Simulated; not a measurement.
Problem. Charge is removed step by step from the 4d down level of In+, starting from [Kr] 4d(up 5, down 5) 5s2. Method: scalar-relativistic Kohn-Sham, PBE, spin-polarised, spherical densities, finite nucleus; Fermi nuclear charge, rms radius 4.6156 fm; computed with a radial shooting solver on a logarithmic mesh with Libxc functionals. At the starting occupation the eigenvalue is -26.074 eV. Estimate the energy to remove one whole electron from this level, the eigenvalue at the end, and how far E(n) bends from a straight line.

Solution. Delta-SCF 33.307 eV; final eigenvalue -40.804 eV; the deviation from the straight line is -1.842 eV at 0.5 electron removed, the largest on the grid computed. Slater's transition state (half an electron removed) gives 33.251 eV. Integrating minus the eigenvalue over the occupation (Janak's theorem) gives 33.313 eV. In this scalar-relativistic scheme the density is built from large components alone, so the theorem holds only approximately. The mean slope of the eigenvalue, de/dn, is 14.7 eV per electron.

Timing: 9 timed runs behind this needed 0.2 to 0.21 s of wall time each (median 0.2 s), on one thread (processor not recorded).
